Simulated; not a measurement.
Reactions of C4H6F4 (`FCC(CF)C(F)F`).

Gas-phase electronic energies from the program, PBE0-D4/def2-TZVP geometries. CCSD(T)/CBS is the MP2 limit (def2-TZVPP, def2-QZVPP) plus CCSD(T) − MP2 in def2-TZVPP, frozen cores. This one scheme is used for every species, atoms too. No spin–orbit coupling; open shells (•) take unrestricted orbitals. Spin–orbit coupling would lower the free atoms: a little for C, F. Each species was taken in one conformer, which may not be the lowest. Close contacts that the SMILES don't draw, and that count in the energies: O···B 1.68 Å in `BCO`.

```tsv
reaction	CCSD(T)/def2-SVP (kJ/mol)
`FCC(CF)C(F)F` → 4 C• + 4 F• + 6 H•	5372
`FCC(CF)C(F)F` + H₂O → `OC(CF)C(F)F` + `CF`	46
`FCC(CF)C(F)F` + H–F → `FC(F)F` + `FCCCF`	-13
`FCC(CF)C(F)F` → `FCC(F)CF` + `[CH]F`	427
`FCC(CF)C(F)F` + `BCO` → `BCOC(F)F` + `FCCCF`	-4
`FCC(CF)C(F)F` → `F[C]F` + `FCCCF`	257
`FCC(CF)C(F)F` → `FC[C@@H](F)[C@H](F)CF`	47
`FCC(CF)C(F)F` + H₂ → `FCCCF` + `FCF`	-31
`FCC(CF)C(F)F` + H–F → `FCC(F)CF` + `FCF`	65
`FCC(CF)C(F)F` → `FCCC(F)(F)CF`	-4
```

Give the CCSD(T)/CBS values in the same order. (An estimate is asked.)

The calculation gave: 5610, 58, 7, 414, -5, 251, 35, -40, 69, -5 kJ/mol.

Largest T1 diagnostic: 0.018, for `[CH]F`.

Wall-clock times of runs on species here: MP2/def2-QZVPP single point (8 runs), 7 to 24 s each. They ran on 2 to 8 threads of various AMD EPYC, Arm Neoverse and Intel Xeon processors, plus one NVIDIA H100 GPU for 3 of the runs. Shared hosts and GPUs; development build.
